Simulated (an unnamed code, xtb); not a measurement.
One start, two levels: H7Si3 (intended: SMILES [SiH3][SiH][SiH3]), all coordinates scaled by 0.88.

```xyz
10

Si    -0.2732     1.4209    -1.0419
Si    -0.0384    -0.5388    -0.6158
Si     0.1526    -1.2500     1.2625
H      0.7741     2.1032    -1.3751
H     -0.7544     2.0038     0.0053
H     -1.1250     1.6017    -1.9982
H      0.7781    -1.1229    -1.4466
H      1.2807    -1.7709     1.6036
H     -0.7343    -2.1587     1.5090
H     -0.0601    -0.2885     2.0973
```
Charge 0, spin multiplicity 2.

With GFN2-xTB as run in xtb 6.7.1 the first stationary point (minimum) lies 123.8 kcal/mol below the start; the intended bonds are there; point group C1.

### Question
What does B3LYP (VWN5)/def2-TZVP, unrestricted in the unnamed code give from the same start?

### Answer
The same connectivity: the first stationary point (minimum) lies 112.1 kcal/mol below the start; the intended bonds are there; point group Cs.
Bond lengths (Å): Si1–Si2 2.339, Si1–H4 1.487, Si1–H5 1.483, Si1–H6 1.484, Si2–Si3 2.339, Si2–H7 1.489, Si3–H8 1.487, Si3–H9 1.484, Si3–H10 1.483; angles (°): Si2–Si1–H4 112.5, Si2–Si1–H5 109.1, Si2–Si1–H6 109.7, H4–Si1–H5 108.4, H4–Si1–H6 108.2, H5–Si1–H6 108.9, Si1–Si2–Si3 118.7, Si1–Si2–H7 112.4, Si3–Si2–H7 112.4, Si2–Si3–H8 112.5, Si2–Si3–H9 109.7, Si2–Si3–H10 109.1, H8–Si3–H9 108.2, H8–Si3–H10 108.4 (the first ones only). GFN2-xTB: This xTB method has no spin polarisation; the multiplicity only sets the occupations.
B3LYP (VWN5): <S²> = 0.75. Bonds are judged by distance (1.2 times the sum of covalent radii, 1.32 for bridging hydrogen, 1.5 where pieces are held stiffly; atoms across a flat four-ring of two O, N, S or halogen bridges, and doubly bridged s-block atoms, are not joined).
